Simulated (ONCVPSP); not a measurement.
**Plane-wave convergence, ONCV potential for radium**

ONCVPSP 4.0.1 input, shortened (lines: element, Z, core and valence counts, functional; n l f; lmax; l rc ep ncon nbas qcut; lloc lpopt rc5 dvloc0; l nproj debl; icmod fcfact rcfact), PBE, scalar-relativistic:

```
  Ra 88.00   13    2        4      upf
    1    0    2.00
    2    0    2.00
    2    1    6.00
    3    0    2.00
    3    1    6.00
    3    2   10.00
    4    0    2.00
    4    1    6.00
    4    2   10.00
    4    3   14.00
    5    0    2.00
    5    1    6.00
    5    2   10.00
    6    0    2.00
    6    1    6.00
    2
    0    1.75    0.00    4    9    3.90
    1    2.80    0.00    5    9    4.20
    2    2.90    0.02    4    9    3.90
    4    5    1.30    0.00
    0    2    2.10
    1    2    3.90
    2    1    3.10
    3    5.75    1.55
```

In the d channel the program set the typed energies aside and used 0.050 Ha.

Question: For each optimised wave give the share of its norm inside rc, the residual kinetic energy above qcut (Ha) and the cutoffs (Ha) for errors of 10, 1, 0.1 and 0.01 mHa per electron.

Answer:

```
         wave  norm inside rc  residual KE  10 mHa  1 mHa  0.1 mHa  0.01 mHa
           6s           0.595      8.9e-03     7.5   43.1     75.9      94.6
s projector 2           0.056      5.8e-03     6.8   14.8     41.9      92.0
           6p           0.865      9.7e-05     2.8    6.7      9.4      29.9
p projector 2           0.104      1.6e-03     7.0    9.8     34.4      41.3
d projector 1           0.216      1.6e-05     2.7    3.6      4.7      10.4
```

The occupied waves need 43 Ha and 76 Ha for 1 and 0.1 mHa. Note: ghosts flagged at negative energy: s at -141.5 eV (a further GHOST(-) flag falls on a real empty level of the atom); GHOST(+) flagged for p at 23.9 eV. A true bound ghost makes a file unfit for plane-wave use.

The ONCVPSP run behind this took 5.2 s on one thread (processor not recorded).
